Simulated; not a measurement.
The numbers below are computed, except where a source is named.
All-electron atom: At4+ in [Hg] 6p0.5 5f0.5 (fractional occupations, a model configuration).

Level of theory: scalar-relativistic Kohn-Sham, LDA (Slater exchange, Perdew-Wang correlation), spin-polarised, spherical densities, point nucleus; open shells are filled with parallel spins first (spin-orbit coupling, left out, can overturn this in heavy ions) (a radial shooting solver on a logarithmic mesh with Libxc functionals).

Energy parts (hartree):
total: -22852.1070
kinetic: 26119.0736
electron-nucleus: -57161.7243
Hartree: 8588.4196
exchange-correlation: -397.8759

Orbitals (lengths in bohr, moments of r in powers of bohr):
| orbital | occ. | eigenvalue (hartree) | <r^4> |
|---|---|---|---|
| 1s up | 1 | -3524.790 | 2.952e-07 |
| 1s down | 1 | -3524.790 | 2.952e-07 |
| 2s up | 1 | -640.3463 | 0.00004197 |
| 2s down | 1 | -640.3461 | 0.00004197 |
| 2p up | 3 | -544.8838 | 0.00003572 |
| 2p down | 3 | -544.8835 | 0.00003572 |
| 3s up | 1 | -157.4136 | 0.001497 |
| 3s down | 1 | -157.4129 | 0.001497 |
| 3p up | 3 | -130.3436 | 0.001701 |
| 3p down | 3 | -130.3428 | 0.001701 |
| 3d up | 5 | -104.0022 | 0.001305 |
| 3d down | 5 | -104.0016 | 0.001305 |
| 4s up | 1 | -38.24642 | 0.03191 |
| 4s down | 1 | -38.24557 | 0.03191 |
| 4p up | 3 | -29.38179 | 0.04323 |
| 4p down | 3 | -29.38094 | 0.04323 |
| 4d up | 5 | -19.52386 | 0.05667 |
| 4d down | 5 | -19.52295 | 0.05667 |
| 4f up | 7 | -8.73093 | 0.08072 |
| 4f down | 7 | -8.72982 | 0.08068 |
| 5s up | 1 | -8.42089 | 0.6847 |
| 5s down | 1 | -8.41780 | 0.6838 |
| 5p up | 3 | -5.85109 | 1.177 |
| 5p down | 3 | -5.84678 | 1.173 |
| 5d up | 5 | -3.00221 | 3.135 |
| 5d down | 5 | -2.99373 | 3.094 |
| 5f up | 0.5 | -0.85291 | 68.51 |
| 5f down | 0 | -0.82739 | 70.49 |
| 6s up | 1 | -2.16101 | 18.84 |
| 6s down | 1 | -2.13554 | 18.65 |
| 6p up | 0.5 | -1.57917 | 38.92 |
| 6p down | 0 | -1.54948 | 39.01 |

The highest occupied level is 5f up at -23.209 eV. The configuration is held as typed, so some empty levels lie below it. The density falls to 0.001 e/bohr^3 at r = 3.54 bohr. Summed over all electrons, <r^2> = 40.53 bohr^2, which gives a Langevin (diamagnetic) susceptibility term of -32.1 x 10^-6 cm^3/mol. Spin moment in Bohr magnetons: 1.

Cost: the run behind this needed 0.44 s of wall time on one thread (processor not recorded).
